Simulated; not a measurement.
All-electron atom: the berkelium ion Bk2+ in [Rn] 5f9.

Calculated with a radial shooting solver on a logarithmic mesh with Libxc functionals: Dirac Kohn-Sham, SOGGA, spin-unpolarised, spherical densities, finite nucleus; open shells are shared between the two j in proportion to 2j + 1; Fermi nuclear charge, rms radius 5.82 fm (estimated from 0.836 A^(1/3) + 0.57 fm).

Energy parts (Ry):
part                        energy
total                  -64379.9915
kinetic                 81164.8519
electron-nucleus      -168252.2839
Hartree                 23747.3531
exchange-correlation    -1039.9126

Orbitals (lengths in bohr, moments of r in powers of bohr; r(max) is where P^2 peaks; r(90%) holds 90 % of the orbital's charge):
| orbital | occ. | eigenvalue (Ry) | r(90%) | <r^2> | r(max) |
|---|---|---|---|---|---|
| 1s1/2 | 2 | -9677.670 | 0.0235 | 0.0002250 | 0.007364 |
| 2s1/2 | 2 | -1845.584 | 0.0827 | 0.003283 | 0.04473 |
| 2p1/2 | 2 | -1785.530 | 0.0712 | 0.002230 | 0.03138 |
| 2p3/2 | 4 | -1418.509 | 0.0858 | 0.003388 | 0.04099 |
| 3s1/2 | 2 | -474.3919 | 0.201 | 0.02128 | 0.1266 |
| 3p1/2 | 2 | -446.4154 | 0.193 | 0.01898 | 0.1167 |
| 3p3/2 | 4 | -360.6834 | 0.220 | 0.02503 | 0.1357 |
| 3d3/2 | 4 | -316.2290 | 0.196 | 0.01865 | 0.1038 |
| 3d5/2 | 6 | -299.3754 | 0.203 | 0.02025 | 0.1088 |
| 4s1/2 | 2 | -125.1901 | 0.421 | 0.09758 | 0.2810 |
| 4p1/2 | 2 | -112.2623 | 0.422 | 0.09654 | 0.2763 |
| 4p3/2 | 4 | -89.31184 | 0.475 | 0.1229 | 0.3124 |
| 4d3/2 | 4 | -68.73323 | 0.479 | 0.1205 | 0.2993 |
| 4d5/2 | 6 | -64.59257 | 0.494 | 0.1286 | 0.3094 |
| 4f5/2 | 6 | -37.47734 | 0.491 | 0.1186 | 0.2598 |
| 4f7/2 | 8 | -36.35074 | 0.499 | 0.1224 | 0.2642 |
| 5s1/2 | 2 | -29.14133 | 0.849 | 0.4054 | 0.5755 |
| 5p1/2 | 2 | -23.89709 | 0.884 | 0.4345 | 0.5886 |
| 5p3/2 | 4 | -18.11540 | 0.999 | 0.5538 | 0.6617 |
| 5d3/2 | 4 | -10.40902 | 1.13 | 0.6814 | 0.7052 |
| 5d5/2 | 6 | -9.54893 | 1.17 | 0.7317 | 0.7286 |
| 6s1/2 | 2 | -5.00022 | 1.90 | 1.986 | 1.216 |
| 6p1/2 | 2 | -3.46448 | 2.15 | 2.488 | 1.321 |
| 6p3/2 | 4 | -2.56679 | 2.53 | 3.435 | 1.533 |
| 5f5/2 | 3.85714 | -1.33727 | 1.95 | 1.798 | 0.8900 |
| 5f7/2 | 5.14286 | -1.22923 | 2.04 | 1.943 | 0.9089 |
| 7s1/2 | 0 | -1.09857 | 4.78 | 12.53 | 3.013 |
| 6d3/2 | 0 | -0.98962 | 3.99 | 7.951 | 2.110 |
| 6d5/2 | 0 | -0.93469 | 4.18 | 8.755 | 2.219 |

The highest occupied level is 5f7/2 at -16.725 eV. For comparison, the ionisation energy in NIST's Atomic Spectra Database is 21.6 eV (semi-empirical). In exact Kohn-Sham theory the highest level is minus the ionisation energy, but local and semilocal functionals leave it too shallow, through self-interaction and a potential that decays too fast; potentials with the right tail come closer. The electron density at the nucleus is 9.438e+06 e/bohr^3. The density falls to 0.001 e/bohr^3 at r = 3.63 bohr. Summed over all electrons, <r^2> = 54.85 bohr^2, which gives a Langevin (diamagnetic) susceptibility term of -43.4 x 10^-6 cm^3/mol.

Beside tabulated values, note that spin-unpolarised runs miss the spin-polarisation part of the exchange energy of open shells.

Time and hardware: the run behind this took 0.2 s of wall time on one thread (processor not recorded).
